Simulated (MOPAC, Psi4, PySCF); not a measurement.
Torsional profile of C11H9NS, SMILES C(=Cc1cccs1)c1cccnc1, singlet. Scanned: dihedral C1–C2–C3–S7; all other coordinates were relaxed at GFN2-xTB. Points at φ and −φ are mirror images. Heavy atoms are numbered in the order of the SMILES C(=Cc1cccs1)c1cccnc1, hydrogens after them in the order of the atoms that carry them; the mirror image has the same energies with the sign of each dihedral reversed.

Computed with: RKS-LDA (SVWN5)/6-31G* = restricted LDA (SVWN5)/6-31G*, spherical d, density fitting // GFN2-xTB (PySCF 2.14.0); RKS-B3LYP/LANL2DZ = PySCF 2.14.0 with restricted B3LYP/LANL2DZ, with its core potentials past Ne // GFN2-xTB; AM1, restricted, heats of formation // GFN2-xTB (MOPAC); PBE-D3(BJ)/def2-SVP // GFN2-xTB (Psi4).

Energies relative to the lowest point of each profile, in eV; the last columns give the difference from PBE-D3(BJ):

```tsv
φ / °	RKS-LDA (SVWN5)/6-31G*	RKS-B3LYP/LANL2DZ	AM1	PBE-D3(BJ)/def2-SVP	RKS-LDA (SVWN5)/6-31G* − PBE-D3(BJ)/def2-SVP	RKS-B3LYP/LANL2DZ − PBE-D3(BJ)/def2-SVP	AM1 − PBE-D3(BJ)/def2-SVP
-150	0.096	0.087	0.021	0.091	0.005	-0.005	-0.071
-120	0.237	0.205	0.084	0.229	0.007	-0.024	-0.145
-90	0.357	0.297	0.102	0.342	0.015	-0.045	-0.240
-60	0.238	0.213	0.079	0.230	0.008	-0.017	-0.151
-30	0.063	0.063	0.031	0.063	0.000	-0.001	-0.032
0	0.000	0.000	0.008	0.000	0.000	0.000	0.008
30	0.063	0.063	0.031	0.063	0.000	-0.001	-0.032
60	0.238	0.213	0.079	0.230	0.008	-0.017	-0.151
90	0.357	0.297	0.102	0.342	0.015	-0.045	-0.240
120	0.237	0.205	0.084	0.229	0.007	-0.024	-0.145
150	0.096	0.087	0.021	0.091	0.005	-0.005	-0.071
180	0.054	0.049	0.000	0.047	0.007	0.001	-0.047
```

RKS-LDA (SVWN5)/6-31G* is furthest from PBE-D3(BJ)/def2-SVP at -90 (0.015 eV, above); its mean absolute difference over the points is 0.007 eV.

RKS-B3LYP/LANL2DZ is furthest from PBE-D3(BJ)/def2-SVP at -90 (-0.045 eV, below); its mean absolute difference over the points is 0.015 eV.

AM1 is furthest from PBE-D3(BJ)/def2-SVP at -90 (-0.240 eV, below); its mean absolute difference over the points is 0.111 eV.
